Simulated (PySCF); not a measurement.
Energy of Rn (radon, neutral) between two integer charges

The 6p beta orbital of [Rn] is emptied in steps (occupation f), with all orbitals relaxed, ending at [Xe] 4f14 5d10 6s2 6p5. Computed with PySCF 2.14 in aug-cc-pVTZ-PP with ECP60MDF (6s5p4d2f, 55 functions), with scalar relativity through the core potential. The exact energy is a straight line in f; departures are measured from the line between the end points of the same method.

| f | UHF (eV) | LDA (eV) | PBE (eV) | PBE0 (eV) | r2SCAN (eV) | LC-wPBE (eV) | BHandHLYP (eV) | wB97X (eV) | r2SCAN0 (eV) | B3LYP (eV) |
| --- | --- | --- | --- | --- | --- | --- | --- | --- | --- | --- |
| 1 | 0.000 | 0.000 | 0.000 | 0.000 | 0.000 | 0.000 | 0.000 | 0.000 | 0.000 | 0.000 |
| 0.8 | 0.134 | -0.647 | -0.624 | -0.439 | -0.574 | -0.013 | -0.267 | -0.083 | -0.405 | -0.491 |
| 0.6 | 0.196 | -0.975 | -0.939 | -0.659 | -0.855 | -0.019 | -0.405 | -0.135 | -0.602 | -0.739 |
| 0.4 | 0.191 | -0.979 | -0.941 | -0.660 | -0.850 | -0.018 | -0.408 | -0.147 | -0.598 | -0.742 |
| 0.2 | 0.125 | -0.654 | -0.628 | -0.440 | -0.565 | -0.011 | -0.275 | -0.109 | -0.397 | -0.497 |
| 0 | 0.000 | 0.000 | 0.000 | 0.000 | 0.000 | 0.000 | 0.000 | 0.000 | 0.000 | 0.000 |

```csv
method,E(f=0) − E(f=1) (eV),−ε at f=1 (eV),−ε at f=0.4 (eV)
UHF,10.769,11.632,10.586
LDA,11.924,7.903,12.722
PBE,11.622,7.737,12.396
PBE0,11.679,8.942,12.227
r2SCAN,11.680,8.070,12.406
LC-wPBE,11.652,11.574,11.672
BHandHLYP,11.626,9.969,11.947
wB97X,11.621,11.139,11.673
r2SCAN0,11.715,9.166,12.228
B3LYP,11.732,8.681,12.336
```

Orbital energy along the path (eV):

| f | UHF | LDA | PBE | PBE0 | r2SCAN | LC-wPBE | BHandHLYP | wB97X | r2SCAN0 | B3LYP |
| --- | --- | --- | --- | --- | --- | --- | --- | --- | --- | --- |
| 1 | -11.632 | -7.903 | -7.737 | -8.942 | -8.070 | -11.574 | -9.969 | -11.139 | -9.166 | -8.681 |
| 0.8 | -11.254 | -9.482 | -9.272 | -10.029 | -9.546 | -11.603 | -10.612 | -11.279 | -10.214 | -9.881 |
| 0.6 | -10.908 | -11.091 | -10.828 | -11.126 | -10.997 | -11.638 | -11.271 | -11.452 | -11.239 | -11.101 |
| 0.4 | -10.586 | -12.722 | -12.396 | -12.227 | -12.406 | -11.672 | -11.947 | -11.673 | -12.228 | -12.336 |
| 0.2 | -10.287 | -14.369 | -13.972 | -13.327 | -13.805 | -11.699 | -12.642 | -11.969 | -13.209 | -13.586 |
| 0 | -10.008 | -16.024 | -15.559 | -14.431 | -15.203 | -11.717 | -13.364 | -12.378 | -14.187 | -14.848 |

Reference removal energy between the ground levels: 10.748 eV (measured; NIST Atomic Spectra Database, ionization energies). The calculation has no spin-orbit coupling. UHF lacks correlation.

Time and hardware: 10 timed runs behind this took 0.59 to 16 s of wall time each (median 7.6 s), on one thread of Arm Neoverse V1. The hosts were shared with other jobs, which can slow a run.
